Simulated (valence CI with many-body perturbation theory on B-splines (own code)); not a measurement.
# E1 transitions of Cn XCVIII

Level of theory: configuration interaction combined with many-body perturbation theory (CI+MBPT): five valence electrons over a frozen Dirac-Fock core [Ne], radial functions for each j: 11 s, 11 p, 10 d, 8 f, 5 g, 2 h, with the one-electron correlation potential Σ1 (screened to all orders), the two-electron term Σ2, the three-electron term Σ3, Breit, model QED; selected single and double excitations, second order for the rest, scaled by the run's own slope (own B-spline code, finite nucleus).

The last digits are not significant, and no measured levels were compared; by estimate large intervals hold to a few tenths of a per cent, small ones and those within an open d or f shell to about a per cent. Among the levels kept, up to 4000 cm⁻¹ of a level comes from second order outside the variational space, and about a tenth of that is noise between levels of different J, which matters for small intervals. The start configuration was taken from a lighter ion of the sequence.

Lines 101 to 150 of 563 in falling wavelength, among levels below 554.39 Ry, chosen from the strongest by gf and those to the six lowest levels. Wavelengths and rates use the calculated energies. Electric multipoles are in the length gauge, E1 and E2 with the static RPA response of the core. Weak lines are less certain than strong ones. Lines between different terms over intervals too small for the method are left out, as are lines whose strength nearly cancels. The highest levels of a list are the least certain.

Levels are named by their leading jj configuration (3d3/2^4 stands for four electrons in 3d with j = 3/2), which in mixed levels can hold well under half, so a name can repeat and another be missing. Letters in brackets count levels of one name in rising energy.

```
λ vac (Å)                               Upper                               Lower   A (s⁻¹)  S (a.u.)
    12.82  (3s 3p1/2 3p3/2^2 3d5/2) J=1/2 [c]            (3s 3p1/2 3p3/2^3) J=1/2  2.20e+12  4.57e-03
    12.81      (3s^2 3p1/2 3p3/2 3d5/2) J=1/2          (3s^2 3p1/2 3p3/2^2) J=1/2  3.78e+12  7.85e-03
    12.81      (3s^2 3p1/2 3d3/2 3d5/2) J=9/2      (3s^2 3p1/2 3p3/2 3d3/2) J=7/2  3.32e+12  3.44e-02
    12.80  (3s^2 3p1/2 3p3/2 3d5/2) J=5/2 [b]          (3s^2 3p1/2 3p3/2^2) J=5/2  1.01e+12  6.28e-03
    12.79  (3s 3p1/2^2 3d3/2 3d5/2) J=7/2 [a]  (3s 3p1/2^2 3p3/2 3d3/2) J=5/2 [a]  2.64e+12  2.19e-02
    12.78  (3s^2 3p3/2 3d3/2 3d5/2) J=3/2 [c]      (3s^2 3p3/2^2 3d3/2) J=3/2 [b]  1.23e+12  5.06e-03
    12.78          (3s 3p1/2^2 3d5/2^2) J=5/2  (3s 3p1/2^2 3p3/2 3d5/2) J=3/2 [a]  7.16e+11  4.43e-03
    12.78  (3s^2 3p1/2 3d3/2 3d5/2) J=3/2 [a]  (3s^2 3p1/2 3p3/2 3d3/2) J=3/2 [b]  1.71e+12  7.04e-03
    12.76          (3s 3p1/2^2 3d5/2^2) J=7/2  (3s 3p1/2^2 3p3/2 3d5/2) J=7/2 [b]  1.44e+12  1.19e-02
    12.76  (3s^2 3p1/2 3d3/2 3d5/2) J=3/2 [a]  (3s^2 3p1/2 3p3/2 3d3/2) J=1/2 [a]  8.28e+11  3.40e-03
    12.76      (3s 3p1/2^2 3p3/2 3d5/2) J=1/2          (3s 3p1/2^2 3p3/2^2) J=1/2  2.90e+12  5.94e-03
    12.76  (3s 3p1/2^2 3d3/2 3d5/2) J=5/2 [a]  (3s 3p1/2^2 3p3/2 3d3/2) J=3/2 [a]  2.64e+12  1.62e-02
    12.75  (3s^2 3p3/2 3d3/2 3d5/2) J=1/2 [b]      (3s^2 3p3/2^2 3d3/2) J=3/2 [b]  3.04e+12  6.22e-03
    12.74  (3s 3p1/2 3p3/2^2 3d5/2) J=3/2 [d]        (3s 3p1/2 3p3/2^3) J=3/2 [b]  3.72e+12  1.52e-02
    12.74  (3s^2 3p1/2 3d3/2 3d5/2) J=3/2 [b]  (3s^2 3p1/2 3p3/2 3d3/2) J=1/2 [b]  2.47e+12  1.01e-02
    12.73  (3s 3p1/2^2 3p3/2 3d5/2) J=7/2 [a]          (3s 3p1/2^2 3p3/2^2) J=5/2  3.56e+12  2.90e-02
    12.73  (3s 3p1/2 3p3/2^2 3d5/2) J=3/2 [a]        (3s 3p1/2 3p3/2^3) J=3/2 [a]  3.04e+12  1.24e-02
    12.73  (3s 3p1/2^2 3p3/2 3d5/2) J=3/2 [b]          (3s 3p1/2^2 3p3/2^2) J=1/2  1.74e+12  7.07e-03
    12.71  (3s 3p1/2 3p3/2^2 3d5/2) J=5/2 [d]            (3s 3p1/2 3p3/2^3) J=5/2  3.40e+12  2.07e-02
    12.71  (3s^2 3p1/2 3d3/2 3d5/2) J=5/2 [a]  (3s^2 3p1/2 3p3/2 3d3/2) J=3/2 [a]  3.26e+12  1.98e-02
    12.71  (3s 3p1/2 3p3/2^2 3d5/2) J=5/2 [b]        (3s 3p1/2 3p3/2^3) J=3/2 [a]  3.17e+12  1.93e-02
    12.71  (3s 3p1/2^2 3d3/2 3d5/2) J=3/2 [b]  (3s 3p1/2^2 3p3/2 3d3/2) J=3/2 [b]  1.63e+12  6.62e-03
    12.70  (3s^2 3p3/2 3d3/2 3d5/2) J=5/2 [d]      (3s^2 3p3/2^2 3d3/2) J=3/2 [b]  2.94e+12  1.78e-02
    12.69  (3s^2 3p1/2 3p3/2 3d5/2) J=7/2 [b]          (3s^2 3p1/2 3p3/2^2) J=5/2  5.49e+12  4.44e-02
    12.69      (3s 3p1/2^2 3d3/2 3d5/2) J=9/2      (3s 3p1/2^2 3p3/2 3d3/2) J=7/2  3.26e+12  3.29e-02
    12.69          (3s^2 3p3/2^2 3d5/2) J=3/2                (3s^2 3p3/2^3) J=3/2  5.17e+12  2.08e-02
    12.67          (3s 3p1/2^2 3d5/2^2) J=5/2  (3s 3p1/2^2 3p3/2 3d5/2) J=7/2 [a]  6.38e+11  3.84e-03
    12.67  (3s 3p1/2^2 3d3/2 3d5/2) J=3/2 [a]  (3s 3p1/2^2 3p3/2 3d3/2) J=1/2 [a]  2.39e+12  9.58e-03
    12.66  (3s^2 3p1/2 3d3/2 3d5/2) J=5/2 [b]  (3s^2 3p1/2 3p3/2 3d3/2) J=5/2 [a]  7.38e+11  4.44e-03
    12.66  (3s 3p1/2 3p3/2^2 3d5/2) J=3/2 [d]            (3s 3p1/2 3p3/2^3) J=1/2  9.41e+11  3.77e-03
    12.66      (3s^2 3p1/2 3d3/2 3d5/2) J=1/2  (3s^2 3p1/2 3p3/2 3d3/2) J=1/2 [a]  2.77e+12  5.55e-03
    12.66  (3s^2 3p3/2 3d3/2 3d5/2) J=5/2 [c]      (3s^2 3p3/2^2 3d3/2) J=3/2 [a]  4.15e+12  2.50e-02
    12.66  (3s 3p1/2 3p3/2^2 3d5/2) J=7/2 [d]            (3s 3p1/2 3p3/2^3) J=5/2  9.61e+11  7.69e-03
    12.64          (3s^2 3p1/2 3d5/2^2) J=1/2      (3s^2 3p1/2 3p3/2 3d5/2) J=1/2  2.33e+12  4.66e-03
    12.63  (3s 3p1/2 3p3/2^2 3d5/2) J=5/2 [f]        (3s 3p1/2 3p3/2^3) J=3/2 [b]  5.31e+12  3.17e-02
    12.61  (3s 3p1/2 3p3/2^2 3d5/2) J=7/2 [e]            (3s 3p1/2 3p3/2^3) J=5/2  4.86e+12  3.85e-02
    12.61          (3s^2 3p1/2 3d5/2^2) J=9/2      (3s^2 3p1/2 3p3/2 3d5/2) J=9/2  1.75e+12  1.73e-02
    12.61          (3s^2 3p1/2 3d5/2^2) J=1/2  (3s^2 3p1/2 3p3/2 3d5/2) J=3/2 [b]  5.47e+12  1.08e-02
    12.60          (3s 3p1/2^2 3d5/2^2) J=1/2  (3s 3p1/2^2 3p3/2 3d5/2) J=3/2 [b]  3.87e+12  7.64e-03
    12.60  (3s^2 3p3/2 3d3/2 3d5/2) J=3/2 [c]          (3s^2 3p3/2^2 3d3/2) J=1/2  3.60e+12  1.42e-02
    12.60  (3s^2 3p3/2 3d3/2 3d5/2) J=7/2 [c]          (3s^2 3p3/2^2 3d3/2) J=5/2  5.02e+12  3.96e-02
    12.60          (3s^2 3p1/2 3d5/2^2) J=3/2  (3s^2 3p1/2 3p3/2 3d5/2) J=5/2 [a]  8.98e+11  3.54e-03
    12.59      (3s^2 3p3/2^2 3d5/2) J=5/2 [b]                (3s^2 3p3/2^3) J=3/2  7.27e+12  4.29e-02
    12.59  (3s^2 3p1/2 3p3/2 3d5/2) J=5/2 [b]          (3s^2 3p1/2 3p3/2^2) J=3/2  5.23e+12  3.09e-02
    12.57  (3s 3p1/2 3p3/2^2 3d5/2) J=3/2 [b]        (3s 3p1/2 3p3/2^3) J=3/2 [a]  1.54e+12  6.06e-03
    12.57          (3s 3p1/2^2 3d5/2^2) J=1/2      (3s 3p1/2^2 3p3/2 3d5/2) J=1/2  1.89e+12  3.70e-03
    12.57  (3s^2 3p1/2 3d3/2 3d5/2) J=7/2 [b]  (3s^2 3p1/2 3p3/2 3d3/2) J=5/2 [b]  3.31e+12  2.60e-02
    12.56  (3s 3p1/2 3p3/2^2 3d5/2) J=3/2 [e]            (3s 3p1/2 3p3/2^3) J=1/2  3.94e+12  1.54e-02
    12.54  (3s 3p1/2 3p3/2^2 3d5/2) J=5/2 [e]            (3s 3p1/2 3p3/2^3) J=5/2  1.48e+12  8.67e-03
    12.54          (3s^2 3p1/2 3d5/2^2) J=5/2  (3s^2 3p1/2 3p3/2 3d5/2) J=5/2 [a]  3.89e+12  2.27e-02
```

Time and hardware: a run of the calculation behind this took 2.8 min (wall time) on one thread of Arm Neoverse V1. The host was shared, so the time is rough.
